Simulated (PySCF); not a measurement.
Compound: C3H9BO.
SMILES: `CCB(C)O`

Torsions of this conformer, `[CH3:1][CH2:2][B:3]([CH3:4])[OH:5]`: C1–C2–B3–C4 -70°, H–O5–B3–C2 -179°.

The closed-shell ground state was solved at several levels (PySCF, density fitting, gas phase, non-relativistic). Isolated species at its PBE0-D3(BJ)/def2-SVP geometry (one conformer only).

```csv
level,basis functions,HOMO (eV),LUMO (eV),gap (eV),dipole (D)
B3LYP/pcJ-1,225,-7.88,0.34,8.22,1.49
CAM-B3LYP/def2-SVPD,175,-9.54,0.71,10.25,1.43
wB97X-D/pcSseg-2,306,-9.96,1.99,11.95,1.40
```

Problem. Estimate the row for PBE0/pcSseg-1, a basis of 130 functions; the other rows only guide the guess.

Solution. HOMO -8.09 eV, LUMO 0.58 eV, gap 8.67 eV, dipole 1.48 D.

Problem. Over all these levels, which gives the widest orbital gap and which the narrowest?

Solution. wB97X-D/pcSseg-2 (range-separated hybrid) has the widest, 11.95 eV, and B3LYP/pcJ-1 (global hybrid, 20 % exact exchange) the narrowest, 8.22 eV. Functional and basis both differ between the two, so the spread mixes both effects.

Problem. How far do the dipole and the HOMO energy spread over the levels?

Solution. The dipole runs from 1.40 to 1.49 D (mean 1.45 D) and the HOMO from -9.96 to -7.88 eV.

Wall time of the runs with 14 atoms in the input: PBE0/pcSseg-1 NMR shielding, 11 s; B3LYP/pcJ-1 indirect spin-spin coupling, 21 s; wB97X-D/pcSseg-2 NMR shielding, 39 s; TDDFT CAM-B3LYP/def2-SVPD, 61 s. They ran on one thread of Arm Neoverse V2. This isn't a like-for-like benchmark. The hosts were shared with other jobs.
